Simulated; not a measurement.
nido-2,3-C2B4H8 (SiH3 for H, site d on B) (C2H10B4Si). The state is a singlet with charge 0. Geometry PBE-D4/def2-SVP; atoms count from 1.

```xyz
17

B     1.5402   -0.5429   -0.1894
B    -0.7846   -0.6018    1.3039
B     0.8430    0.1445    1.3071
B    -0.1028    0.1727   -0.1615
C     0.4057   -1.4050   -0.7555
C    -0.7962   -1.4366    0.0189
Si   -0.8278    1.7243   -1.2061
H     0.3746   -1.7209   -1.8113
H     2.5476   -0.1686   -0.7376
H    -1.7154   -0.2782    2.0001
H     1.2640    1.0389    1.9967
H    -1.1633    2.8912   -0.3134
H    -2.0924    1.3311   -1.9314
H     0.1442    2.2154   -2.2492
H    -1.7327   -1.7727   -0.4561
H     1.8168   -0.7775    1.0986
H     0.2791   -0.8139    2.0862
```

(1) Estimate the Mulliken populations from the PBE0/def2-TZVP orbitals of the program.

(2) And the Mayer bond orders between heavy atoms (over 0.3)?

Answers

(1) 
```csv
atom,charge (e)
B1,-0.12
B2,-0.10
B3,-0.39
B4,0.18
C5,-0.13
C6,-0.12
Si7,0.01
H8,0.14
H9,0.04
H10,0.03
H11,0.04
H12,-0.03
H13,-0.03
H14,-0.03
H15,0.14
H16,0.19
H17,0.19
```
Mulliken values depend strongly on the basis.

(2) B1–B3 0.60 (1.79 Å); B1–B4 0.47 (1.79 Å); B1–C5 1.06 (1.53 Å); B2–B3 0.60 (1.79 Å); B2–B4 0.45 (1.79 Å); B2–C6 1.06 (1.53 Å); B3–B4 0.55 (1.75 Å); B4–C5 0.58 (1.76 Å); B4–C6 0.58 (1.76 Å); B4–Si7 0.80 (2.01 Å); C5–C6 1.21 (1.43 Å).
